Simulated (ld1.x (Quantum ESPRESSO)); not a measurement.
## Logarithmic derivatives: H (Z = 1), ultrasoft

ld1.x (Quantum ESPRESSO) 7.5 input, shortened:

```
&input
   title='H', zed=1., rel=1, dft='PBESOL', iswitch=3,
   config='1s1 2p-2'
 /
 &inputp
   pseudotype=3, tm=.true., lloc=1,
   nlcc=.false.,
   which_augfun='PSQ', rmatch_augfun=1.30
 /
3
1S  1  0   1.00   0.00  1.40  1.55  0.0
1S  1  0   0.00   0.25  1.40  1.55  0.0
2P  2  1  -2.00   0.35  1.55  1.55  0.0
 &test
   configts(1)='1s1'
 /
```

The phase is arctan(r·u′/u) with u = r·R(r), unwrapped; energies in Ry, scanned from -2 to 5 Ry. A pole is an energy at which the radial function vanishes at the test radius. The pseudo phase is shifted by a multiple of π to meet the all-electron one at the reference energy, and phase errors are pseudo minus all-electron; the curves can meet again beyond the range given. Levels narrower than the energy grid can be missing from the lists of poles.

Question: For each channel, where are the poles, and over which energies does the pseudopotential scatter like the atom?

Answer:

| channel | radius (bohr) | reference energy (Ry) | poles, all-electron | poles, pseudo | unbroken range about the reference energy with phases within 0.05 rad | phase error 1 Ry above the reference energy (rad) |
| --- | --- | --- | --- | --- | --- | --- |
| s | 1.70 | -0.47 | 0.90 | 0.90 | below 3.6 | +0.000 |
| p | 1.70 | 0.35 | none | none | the whole range | +0.000 |

Phases in the s channel:

```tsv
E (Ry)	all-electron	pseudo
-2.00	1.033	1.034
-1.52	0.878	0.879
-1.04	0.528	0.529
-0.56	-0.315	-0.315
-0.08	-1.094	-1.094
0.40	-1.412	-1.412
0.88	-1.567	-1.567
1.36	-1.666	-1.665
1.84	-1.745	-1.743
2.32	-1.821	-1.815
2.80	-1.907	-1.893
3.28	-2.017	-1.987
3.76	-2.180	-2.114
4.24	-2.456	-2.301
4.72	-2.935	-2.598
```

Time and hardware: the run behind this needed 0.22 s on one thread (processor not recorded).
